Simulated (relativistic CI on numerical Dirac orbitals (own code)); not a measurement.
**Energy levels of Pu³⁺**

Calculated at this level of theory: Dirac-Coulomb-Breit CI, separate exchange-only KLI orbitals for each configuration, QED by a radiative potential, valence Slater integrals scaled by 0.85, P86 correlation estimate, and configurations built on the next ion tied to the tabulated ionisation energy (semi-empirical) (own radial code, finite nucleus).

Configurations in the expansion (outside the closed core [Rn]): 5f5, 5f4 6d, 5f4 7s, 5f4 7p, 5f4 7d, 5f4 8s, 5f4 6f, 5f4 7f, 5f3 6d 7s, 5f4 5g, 5f3 7s2, 5f4 8p, 5f3 7s 7p. Levels of other configurations are missing.

The lowest level is 5f5 6H°_5/2, with 75 % of that term; Hund's rules for 5f5 give 6H° with J = 5/2, in agreement.

| No. | Configuration | Term | J | E (cm⁻¹) | % | Landé g | jj configuration (%) |
| --- | --- | --- | --- | --- | --- | --- | --- |
| 1 | 5f5 | 6H° | 5/2 | 0.0 | 75 | 0.374 | 5f5/2^5 (41) |
| 2 | 5f5 | 6H° | 7/2 | 2840.7 | 85 | 0.851 | 5f5/2^4 5f7/2 (61) |
| 3 | 5f5 | 6H° | 9/2 | 5570.0 | 89 | 1.069 | 5f5/2^3 5f7/2^2 (61) |
| 4 | 5f5 | 6F° | 3/2 | 7282.2 | 74 | 0.986 | 5f5/2^4 5f7/2 (66) |
| 5 | 5f5 | 6F° | 5/2 | 7421.2 | 57 | 1.183 | 5f5/2^4 5f7/2 (35) |
| 6 | 5f5 | 6F° | 1/2 | 7471.5 | 85 | -0.565 | 5f5/2^4 5f7/2 (46) |
| 7 | 5f5 | 6H° | 11/2 | 8047.6 | 87 | 1.183 | 5f5/2^3 5f7/2^2 (46) |
| 8 | 5f5 | 6F° | 7/2 | 9944.8 | 73 | 1.340 | 5f5/2^3 5f7/2^2 (47) |
| 9 | 5f5 | 6H° | 13/2 | 10251.2 | 79 | 1.245 | 5f5/2^3 5f7/2^2 (40) |
| 10 | 5f5 | 6H° | 15/2 | 11929.0 | 60 | 1.251 | 5f5/2^4 5f7/2 (32) |
| 11 | 5f5 | 6F° | 9/2 | 12668.1 | 81 | 1.398 | 5f5/2^3 5f7/2^2 (44) |
| 12 | 5f5 | 6F° | 5/2 | 14494.2 | 28 | 0.891 | 5f5/2^3 5f7/2^2 (50) |
| 13 | 5f5 | 6F° | 11/2 | 15303.8 | 82 | 1.417 | 5f5/2^2 5f7/2^3 (37) |
| 14 | 5f5 | 4M° | 15/2 | 15757.8 | 53 | 0.940 | 5f5/2^4 5f7/2 (51) |
| 15 | 5f5 | 4F° | 3/2 | 16315.4 | 79 | 0.530 | 5f5/2^3 5f7/2^2 (67) |
| 16 | 5f5 | 4I° | 9/2 | 17948.4 | 74 | 0.792 | 5f5/2^3 5f7/2^2 (49) |
| 17 | 5f5 | 4L° | 13/2 | 18084.3 | 42 | 0.934 | 5f5/2^4 5f7/2 (49) |
| 18 | 5f5 | 4K° | 11/2 | 18096.4 | 52 | 0.885 | 5f5/2^4 5f7/2 (45) |
| 19 | 5f5 | 4G° | 7/2 | 18711.7 | 50 | 1.058 | 5f5/2^3 5f7/2^2 (46) |
| 20 | 5f5 | 4P° | 5/2 | 19661.0 | 32 | 1.391 | 5f5/2^3 5f7/2^2 (47) |
| 21 | 5f5 | 4M° | 17/2 | 19885.6 | 70 | 1.001 | 5f5/2^3 5f7/2^2 (91) |
| 22 | 5f5 | 2P° | 1/2 | 21599.5 | 64 | 0.423 | 5f5/2^4 5f7/2 (50) |
| 23 | 5f5 | 4K° | 15/2 | 22152.1 | 30 | 1.029 | 5f5/2^3 5f7/2^2 (57) |
| 24 | 5f5 | 4G° | 9/2 | 22273.4 | 58 | 1.118 | 5f5/2^3 5f7/2^2 (71) |
| 25 | 5f5 | 4F° | 5/2 | 22704.0 | 61 | 0.936 | 5f5/2^2 5f7/2^3 (55) |
| 26 | 5f5 | 6P° | 3/2 | 22738.4 | 48 | 1.946 | 5f5/2^3 5f7/2^2 (74) |
| 27 | 5f5 | 4M° | 19/2 | 22807.1 | 72 | 1.067 | 5f5/2^3 5f7/2^2 (60) |
| 28 | 5f5 | 4L° | 13/2 | 23809.7 | 41 | 0.942 | 5f5/2^3 5f7/2^2 (54) |
| 29 | 5f5 | 4L° | 15/2 | 23938.3 | 30 | 1.051 | 5f5/2^3 5f7/2^2 (64) |
| 30 | 5f5 | 4H° | 11/2 | 24374.2 | 34 | 1.117 | 5f5/2^3 5f7/2^2 (46) |
| 31 | 5f5 | 4M° | 21/2 | 24480.4 | 66 | 1.105 | 5f5/2^3 5f7/2^2 (63) |
| 32 | 5f5 | 4I° | 11/2 | 24733.3 | 41 | 0.939 | 5f5/2^2 5f7/2^3 (61) |
| 33 | 5f5 | 4H° | 7/2 | 24744.4 | 55 | 0.792 | 5f5/2^3 5f7/2^2 (43) |
| 34 | 5f5 | 2G° | 9/2 | 25156.1 | 26 | 1.088 | 5f5/2^4 5f7/2 (47) |
| 35 | 5f5 | 4L° | 17/2 | 25536.2 | 48 | 1.042 | 5f5/2^3 5f7/2^2 (69) |
| 36 | 5f5 | 4I° | 13/2 | 25562.7 | 32 | 1.015 | 5f5/2^3 5f7/2^2 (65) |
| 37 | 5f5 | 4D° | 7/2 | 25924.8 | 41 | 1.370 | 5f5/2^3 5f7/2^2 (42) |
| 38 | 5f5 | 6P° | 5/2 | 26888.2 | 43 | 1.464 | 5f5/2^3 5f7/2^2 (50) |
| 39 | 5f5 | 4F° | 7/2 | 27235.3 | 46 | 1.221 | 5f5/2^2 5f7/2^3 (45) |
| 40 | 5f5 | 4H° | 13/2 | 27293.8 | 54 | 1.151 | 5f5/2^3 5f7/2^2 (63) |
| 41 | 5f5 | 4D° | 3/2 | 27423.7 | 59 | 1.350 | 5f5/2^2 5f7/2^3 (63) |
| 42 | 5f5 | 4H° | 9/2 | 27745.4 | 46 | 1.013 | 5f5/2^2 5f7/2^3 (53) |
| 43 | 5f5 | 4K° | 17/2 | 27925.5 | 55 | 1.101 | 5f5/2^2 5f7/2^3 (80) |
| 44 | 5f5 | 4G° | 7/2 | 27970.7 | 67 | 0.993 | 5f5/2^3 5f7/2^2 (49) |
| 45 | 5f5 | 4G° | 5/2 | 28652.8 | 83 | 0.648 | 5f5/2^2 5f7/2^3 (52) |

Energies count from the lowest computed level; ° marks odd parity. Filled j subshells are mostly left out of the jj labels.

The mean weight of the leading LS term, summed over parents, in these 45 levels is 58 %, and that of the leading jj configuration (from the same eigenvectors) 54 %.

Configurations that consist of the next ion and one excited electron were tied to the tabulated ionisation energy; Rydberg ones are usually within 1,000 to 3,000 cm⁻¹ and the lowest ones within about 6,000 (9,000 in d shells), while levels on excited terms of the next ion carry the error of that term, and the other configurations can be misplaced by 10,000 cm⁻¹ or more. Rates follow the energies as ν³ (E1, M1) or ν⁵ (E2), so rates, branching and lifetimes can be off by large factors. The fine structure of a lone outer electron comes out too small, for d and f at times inverted, and misplaced configurations move strength between like terms.

LS names give the leading component of a level, which can be under half, so a name can repeat, a term be missing and a line seem to break the LS rules.

Cost: the run behind this needed 23 s (wall time) on one thread (processor not recorded).
